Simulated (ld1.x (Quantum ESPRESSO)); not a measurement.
**LDA (PZ) TM dataset for barium (Ba), scalar-relativistic all-electron reference.**

```
Element                 : Ba (Z = 56)
Generator               : ld1.x (Quantum ESPRESSO) 7.5
Type                    : norm-conserving Troullier–Martins (Kleinman–Bylander form)
Functional              : LDA (PZ)
Relativity              : scalar-relativistic
Frozen core             : [Kr] 4d10
Valence charge          : 10
Reference configuration : 5s2 5p6 5d0.5 6s1.5 6p0
Partial waves           : 5p (bound): rc 3.30 bohr; 5d (bound): rc 4.20 bohr; 5s (bound): rc 2.85 bohr
Local potential         : the s channel
Core correction         : Bessel-smoothed model core inside 2.00 bohr
```

Occupied shells without a wave of their own: 6s. They enter only through the test configuration that unscreens the potential, and ld1.x also counts them in the model core charge.

**Question.** Does this generation succeed?

**Answer.** No. ld1.x (Quantum ESPRESSO) 7.5 stopped with "run_pseudo: Errors in PS-KS equation": the pseudo-atom solver did not find the valence states with the expected number of nodes, which is the usual sign of a ghost state. Before that it printed "Warning: n=2, l=1 expected 0 nodes, found 1".

Timing: the run behind this lasted 0.61 s of wall time on one thread (processor not recorded).
